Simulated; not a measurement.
A set of 12 reactions (group exchange), with CCSD(T)/CBS values in kJ/mol:

```json
{"reaction": "`BCCCCl` + `[InH3]` → `ClC[CH2][InH2]` + `BC`", "ΔE": "-43.2"}
{"reaction": "`O[Si]1(Cl)CO1` + `C/C=C\\[NH][AlH2]` → `[AlH2][NH][Si]1(Cl)CO1` + `C/C=C/O`", "ΔE": "45.3"}
{"reaction": "`C=C[Se][Si](F)(F)F` + CH₃OH → `C=C[Se]CO` + `F[SiH](F)F`", "ΔE": "78.2"}
{"reaction": "`CC[SiH2]Br` + `BN=C` → `C=NBC` + `C[SiH2]Br`", "ΔE": "-52.1"}
{"reaction": "`[SiH3][SiH2][InH2]` + `CN1[SiH2][SiH2]1` → `[InH2][CH2]N1[SiH2][SiH2]1` + `[SiH3][SiH3]`", "ΔE": "65.4"}
{"reaction": "`OCCC[SiH3]` + `C[NH][SnH2][OH]` → `C[NH][SnH2][SiH3]` + `OCCCO`", "ΔE": "83.2"}
{"reaction": "`C[Si](C)(C)[Se][Si](Cl)(Cl)Cl` + `[Cl][GaH][Cl]` → `C[Si](C)(C)[Ga]([Cl])[Cl]` + `Cl[Si](Cl)(Cl)[SeH]`", "ΔE": "57.1"}
{"reaction": "`OCCC[SiH3]` + `ClC1O[SiH2]O1` → `[SiH3]C1O[SiH2]O1` + `OCCCCl`", "ΔE": "31.6"}
{"reaction": "`CC[SiH2][SeH]` + `C[O][GaH2]` → `C[O][GaH][SeH]` + `CC[SiH3]`", "ΔE": "-42.0"}
{"reaction": "`OCCC[SiH3]` + `[AlH2][SiH3]` → `[SiH3][CH2][AlH][SiH3]` + `CCO`", "ΔE": "-62.3"}
{"reaction": "`CN[SiH2][SiH2]N` + `CCF` → `N[SiH2]CCF` + `CN[SiH3]`", "ΔE": "-4.5"}
{"reaction": "`C=C=[N][SbH2]` + `C#C[SiH2]CO` → `OC[SiH2][SbH2]` + `C#CN=C=C`", "ΔE": "74.7"}
```

Calculated with an electronic-structure code (gas phase, PBE0-D4/def2-TZVP geometries, no zero-point term in ΔE). CBS: MP2 limit from def2 TZ/QZ plus the TZ coupled-cluster correction, frozen cores. This one scheme is used for every species. Double bonds are as drawn, so ΔE can hold a change between cis and trans. DFT in def2-TZVPP. B3LYP here is the variant with VWN-RPA as its local correlation; programs differ in this. def2 core potentials past Kr. For Br, Ga, In, Sb, Se, Sn outer-core shells are correlated without core-valence functions, which leaves a few kJ/mol of doubt a bond. Scalar relativity is left out up to krypton. Each species was taken in one conformer, which may not be the lowest. Close contacts that the SMILES don't draw, and that count in the energies: In···Cl 2.94 Å in `ClC[CH2][InH2]`.

Task: Give the mean, mean absolute and largest difference (level minus CCSD(T)/CBS, kJ/mol) for: PBE-D4, r2SCAN-D4, PBE0-D4, B3LYP-D4, ωB97M-V, PBE, r2SCAN, PBE0, B3LYP, HF/def2-TZVPP, SCS-MP2/def2-TZVPP, SCS-MP2/def2-QZVPP, HF/CBS(def2), MP2/CBS(def2). (Best estimate.)

Result: Computed: 
```
             level  mean  mean absolute  largest
            PBE-D4  -2.5            9.4    -34.5
         r2SCAN-D4  -0.9            5.6    -18.0
           PBE0-D4  -0.6            8.5    -28.9
          B3LYP-D4  -0.5            4.1    -12.9
           ωB97M-V   1.2            3.6     11.0
               PBE  -4.4           10.8    -34.0
            r2SCAN  -1.5            6.0    -17.9
              PBE0  -2.3            9.3    -28.4
             B3LYP  -3.5            7.5    -21.9
     HF/def2-TZVPP   1.9            8.5     25.3
SCS-MP2/def2-TZVPP   1.1            4.2     12.3
SCS-MP2/def2-QZVPP   1.3            3.8     11.8
      HF/CBS(def2)   2.2            8.3     25.3
     MP2/CBS(def2)   1.1            4.6     10.9
```

The largest T1 diagnostic in the set is 0.016, for `BN=C` (customary mark 0.02).

CCSD(T)/CBS is a level of theory with its own doubt, and the functionals carry their triple-zeta basis error, so these figures describe this set and don't rank the functionals.

Wall-clock times of runs on species here (4 to 18 atoms): PBE-D4/def2-TZVPP single point (46 runs), 1.1 to 81 s each on 2 to 4 threads, plus one NVIDIA H100 GPU for 5 of the runs; B3LYP-D4/def2-TZVPP single point (46 runs), 1.6 to 15 s each on 2 to 4 threads, plus one NVIDIA H100 GPU for 5 of the runs; B97M-V/def2-TZVPP single point (32 runs), 3.1 to 23 s each on 2 to 4 threads, plus one NVIDIA H100 GPU for 3 of the runs; CCSD(T)/def2-QZVPP single point (4 runs), 3.9 to 87 s each on 2 threads, plus one NVIDIA H100 GPU for 2 of the runs; PBE0-D4/def2-TZVP relaxation (46 runs), 5.5 s to 2.5 min each on 2 to 4 threads, plus one NVIDIA H100 GPU for 5 of the runs; PBE0-D4/def2-TZVP vibrational analysis (31 runs), 20 s to 8.1 min each on 2 to 4 threads, plus one NVIDIA H100 GPU for 2 of the runs. They ran on various AMD EPYC, Arm Neoverse and Intel Xeon processors (where recorded). Some hosts and some GPUs were shared with other jobs. The program was a development build.
